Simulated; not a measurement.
`B[CH](C)[ZnH]` + `ClBCCl` → `BCBCl` + `C[CH](Cl)[ZnH]`  (redistribution)

Program: an electronic-structure code. Geometries: PBE0-D4/def2-TZVP. ΔE: electronic, gas phase. CBS: MP2 limit from def2 TZ/QZ plus the TZ coupled-cluster correction, frozen cores. Functionals use def2-TZVPP. B3LYP here is the variant with VWN-RPA as its local correlation; programs differ in this. Scalar relativity is left out up to krypton. One conformer a species, not always the lowest.

`B[CH](C)[ZnH]`:

Z-matrix (Å, degrees):
```
B
Zn 1 2.357
C 1 1.486 2 60.0
H 1 1.207 2 95.3 3 -121.7
H 1 1.204 2 108.8 3 115.6
H 2 1.543 1 153.0 3 179.4
C 3 1.514 1 125.3 2 108.8
H 3 1.097 1 118.0 2 -93.1
H 7 1.092 3 111.2 1 -20.9
H 7 1.095 3 114.1 1 -143.6
H 7 1.095 3 109.7 1 97.4
```

`ClBCCl`:

Cartesian coordinates in Å:
```
Cl -0.204 -2.251 -0.114
B -0.260 -0.574 -0.585
C -0.063 0.550 0.482
Cl 1.679 0.861 0.130
H -0.414 -0.320 -1.737
H -0.599 1.479 0.298
H -0.140 0.254 1.526
```

`BCBCl`:

Z-matrix (Å, degrees):
```
C
B 1 1.549
B 1 1.554 2 108.2
H 1 1.089 2 114.0 3 128.9
H 1 1.104 2 103.3 3 -109.9
Cl 2 1.749 1 121.1 3 -111.6
H 2 1.193 1 122.5 3 66.9
H 3 1.197 1 119.8 2 -60.2
H 3 1.196 1 121.2 2 118.9
```

`C[CH](Cl)[ZnH]`:

Cartesian coordinates in Å:
```
C 0.449 -0.004 1.091
C 0.200 0.377 -0.350
Cl 1.525 -0.312 -1.400
Zn -1.392 -0.323 -1.260
H 1.430 0.336 1.436
H -0.312 0.461 1.727
H 0.398 -1.084 1.245
H 0.301 1.456 -0.475
H -2.599 -0.906 -2.014
```

Task: Is it downhill or uphill in electronic energy at CCSD(T)/CBS, and by how much? (Estimate.)

Result: the program gave: Uphill: ΔE = +18.6 kJ/mol.

Task: What do these levels give: PBE-D4, r2SCAN-D4, B3LYP-D4, ωB97M-V, PBE, HF/def2-TZVPP, SCS-MP2/def2-TZVPP, CCSD/def2-TZVPP, HF/def2-QZVPP, MP2/def2-QZVPP, HF/CBS(def2), MP2/CBS(def2)? (An estimate is asked.)

Result: Computed: PBE-D4 24.7, r2SCAN-D4 20.0, B3LYP-D4 17.2, ωB97M-V 17.8, PBE 23.6, HF/def2-TZVPP 1.1, SCS-MP2/def2-TZVPP 19.9, CCSD/def2-TZVPP 18.9, HF/def2-QZVPP 0.8, MP2/def2-QZVPP 20.1, HF/CBS(def2) 0.8, MP2/CBS(def2) 18.3 kJ/mol.

Largest T1 diagnostic among the species: 0.014.

In def2-TZVPP, CCSD(T) changes the Hartree–Fock value by +21.8 kJ/mol (the triples alone add +4.0 kJ/mol) and MP2 changes it by +21.6 kJ/mol.

Wall times of runs on species here (7 to 11 atoms): PBE-D4/def2-TZVPP single point (4 runs), 2.6 to 2.9 s each on 2 to 4 threads; B3LYP-D4/def2-TZVPP single point (4 runs), 4.5 to 6 s each on 2 to 4 threads; B97M-V/def2-TZVPP single point (2 runs), 9.5 to 11 s each on 2 threads; wB97M-V/def2-TZVPP single point (4 runs), 12 to 13 s each on 2 to 4 threads; PBE0-D4/def2-TZVP relaxation (4 runs), 26 to 43 s each on 2 to 4 threads; PBE0-D4/def2-TZVP vibrational analysis (2 runs), 95 s to 2 min each on 2 threads. They ran on Arm Neoverse V1 or Arm Neoverse V2. The hosts were shared with other jobs. The program was a development build.
